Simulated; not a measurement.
The numbers below are computed, except where a source is named.
Ni+, 27 electrons, occupied as [Ar] 3d(up 4.75, down 4.25) (fractional occupations, a model configuration). Code: a radial shooting solver on a logarithmic mesh with Libxc functionals. Model: scalar-relativistic Kohn-Sham, PBE, spin-polarised, spherical densities, finite nucleus; Fermi nuclear charge, rms radius 3.7757 fm.

Normalised radial functions P(r) = r R(r), r in bohr:

r           3s up   3d up
0.002935   0.0980  0.0000
0.003309   0.1090  0.0000
0.003761   0.1219  0.0000
0.00424    0.1352  0.0000
0.004819   0.1507  0.0000
0.005434   0.1664  0.0000
0.006127   0.1834  0.0000
0.006963   0.2027  0.0001
0.007851   0.2220  0.0001
0.008923   0.2436  0.0001
0.01006    0.2646  0.0002
0.01143    0.2874  0.0003
0.01289    0.3088  0.0004
0.01465    0.3310  0.0006
0.01652    0.3504  0.0008
0.01863    0.3676  0.0012
0.02117    0.3823  0.0017
0.02387    0.3912  0.0024
0.02713    0.3939  0.0034
0.03059    0.3882  0.0047
0.03477    0.3714  0.0066
0.0392     0.3436  0.0091
0.04455    0.2992  0.0127
0.05023    0.2423  0.0173
0.05664    0.1697  0.0235
0.06437    0.0749  0.0323
0.07258   -0.0289  0.0432
0.08249   -0.1523  0.0584
0.093     -0.2751  0.0769
0.1057    -0.4058  0.1022
0.1192    -0.5187  0.1319
0.1355    -0.6166  0.1712
0.1527    -0.6748  0.2160
0.1722    -0.6887  0.2690
0.1957    -0.6433  0.3348
0.2207    -0.5375  0.4046
0.2508    -0.3564  0.4864
0.2828    -0.1291  0.5678
0.3214     0.1585  0.6563
0.3624     0.4480  0.7367
0.4118     0.7480  0.8151
0.4643     0.9916  0.8767
0.5236     1.1731  0.9219
0.595      1.2788  0.9480
0.6709     1.2886  0.9500
0.7625     1.2113  0.9284
0.8597     1.0743  0.8882
0.9771     0.8860  0.8281
1.102      0.6960  0.7599
1.252      0.5032  0.6792
1.412      0.3476  0.5999
1.592      0.2244  0.5202
1.809      0.1297  0.4374
2.04       0.0713  0.3638
2.318      0.0341  0.2912
2.614      0.0154  0.2299
2.971      0.0058  0.1727
3.35       0.0021  0.1272
3.807      0.0006  0.0877
4.293      0.0002  0.0587

3s up: eigenvalue -114.59 eV, 2 radial nodes at r = 0.0703, 0.300 bohr, <r> = 0.744 bohr, 90 % of the charge inside 1.12 bohr. 3d up: eigenvalue -13.188 eV, 0 radial nodes, <r> = 1.07 bohr, 90 % of the charge inside 1.92 bohr.

The calculation behind this took 0.22 s on one thread (processor not recorded).
